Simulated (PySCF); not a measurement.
The aim was a calculation of rubidium atom (Rb), doublet (core potentials on Rb) with PySCF with B3LYP/def2-SVP, IEF-PCM(water).

Input for PySCF:
```python
from pyscf import gto, scf, dft, solvent

mol = gto.M(
    atom='''
Rb    0.00000000    0.00000000    0.00000000
''',
    basis='def2-svp',
    ecp={'Rb': 'def2-svp'},
    spin=1,
    verbose=3,
)

mf = dft.UKS(mol)
mf.xc = 'b3lyp'
mf = mf.PCM()
mf.with_solvent.method = 'IEF-PCM'
mf.with_solvent.eps = 'water'
mf.kernel()
```

What the program printed (banner, timings and long lists left out):

```
WARN: PCM is an experimental feature. It is still in testing.
Features and APIs may be changed in the future.

Traceback (most recent call last):
  File "input.py", line 18, in <module>
  File "<string>", line 2, in kernel
  File "site-packages/pyscf/scf/hf.py", line 2099, in scf
  File "site-packages/pyscf/scf/hf.py", line 132, in kernel
  File "site-packages/pyscf/solvent/_attach_solvent.py", line 88, in get_veff
  File "site-packages/pyscf/solvent/ddcosmo.py", line 764, in kernel
  File "site-packages/pyscf/solvent/pcm.py", line 470, in _get_vind
  File "site-packages/pyscf/solvent/pcm.py", line 433, in build
TypeError: unsupported operand type(s) for -: 'str' and 'float'
```

### Question
Why isn't this the intended calculation, and what should change?

### Answer
Eps was given the solvent's name. The run stops with an error: `TypeError: unsupported operand type(s) for -: 'str' and 'float'`. Mend: 78.3553.
```diff
 mf.with_solvent.method = 'IEF-PCM'
-mf.with_solvent.eps = 'water'
+mf.with_solvent.eps = 78.3553
 mf.kernel()
```
The mended run converges to -24.09829 Eh.
